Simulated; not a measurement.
One change: `B[SiH](C)CO` becomes `B[SiH](C)C`.

PBE0-D4/def2-TZVP geometries, multiplicity 1. Each molecule was computed in one conformer, which needn't be the lowest.

```json
{"property": "LUMO energy (PBE0/def2-TZVPP) / eV", "`B[SiH](C)CO`": "-2.44"}
{"property": "LUMO energy (ωB97M-V/def2-TZVPP) / eV", "`B[SiH](C)CO`": "-0.52"}
{"property": "HOMO–LUMO gap (PBE/def2-TZVPP) / eV", "`B[SiH](C)CO`": "2.38"}
{"property": "HOMO energy (ωB97M-V/def2-TZVPP) / eV", "`B[SiH](C)CO`": "-9.61"}
{"property": "HOMO energy (PBE0/def2-TZVPP) / eV", "`B[SiH](C)CO`": "-7.28"}
{"property": "size of the dipole moment (B3LYP/def2-TZVPP) / D", "`B[SiH](C)CO`": "1.05"}
```

(1) Give the same properties after the change, and the shifts. (Best estimate.)

## Answers

(1) The calculation gave: 
| property | `B[SiH](C)C` | shift |
| --- | --- | --- |
| LUMO energy (PBE0/def2-TZVPP) / eV | -2.17 | 0.27 |
| LUMO energy (ωB97M-V/def2-TZVPP) / eV | -0.24 | 0.28 |
| HOMO–LUMO gap (PBE/def2-TZVPP) / eV | 3.39 | 1.01 |
| HOMO energy (ωB97M-V/def2-TZVPP) / eV | -9.96 | -0.35 |
| HOMO energy (PBE0/def2-TZVPP) / eV | -7.78 | -0.50 |
| size of the dipole moment (B3LYP/def2-TZVPP) / D | 0.76 | -0.29 |

With PBE0 the HOMO falls by 0.50 eV and the LUMO rises by 0.27 eV, so the gap widens by about 0.77 eV. PBE moves the HOMO by -0.75 eV and ωB97M-V by -0.35 eV. Dipoles are sizes alone; their direction can turn.

B3LYP here is the variant with VWN-RPA as its local correlation; programs differ in this.

Wall-clock times of runs on species here (13 to 14 atoms): PBE0-D4/def2-TZVPP single point (2 runs), 1.8 to 2.5 s each; B97M-V/def2-TZVPP single point, 6.5 s; wB97M-V/def2-TZVPP single point (2 runs), 6.5 to 9 s each; PBE0-D4/def2-TZVP relaxation (2 runs), 12 to 37 s each; PBE0-D4/def2-TZVP vibrational analysis, 2.5 min. They ran on 4 threads of AMD EPYC 9B14 or Intel Xeon Platinum 8375C. The hosts were shared with other jobs. The program was a development build.
